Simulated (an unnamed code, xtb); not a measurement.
Noncovalent pair: HF (SMILES F) (first 2 atoms) with H4OSi (SMILES O[SiH3]); geometry from B3LYP-D3(BJ)/def2-TZVP, rigid monomers moved along the line of their centres of mass till H2···O3 is 1.94 Å.
(charge 0, multiplicity 1):
```xyz
8

F      1.01146    -1.02786     0.18954
H      0.84095    -0.83434     1.09638
O      0.41322    -0.38114     2.93130
Si    -0.78994     0.64195     3.47881
H      0.96600    -0.83826     3.57096
H     -1.76083    -0.10615     4.30809
H     -1.42642     1.16614     2.25914
H     -0.20380     1.73414     4.28722
```

Counterpoise-corrected where a basis set is named; no monomer relaxation.

Cores are frozen in the correlated methods. CBS(a, b) extrapolates the correlation energy as X⁻³ and adds the Hartree–Fock energy of set b.

Programs: unnamed code (Gaussian orbitals); xtb for the GFN methods. Each number belongs to the level named beside it.

Task: Give the interaction energy at the level GFN1-xTB.

Result: -6.0 kcal/mol

The unnamed code is an electronic-structure program.
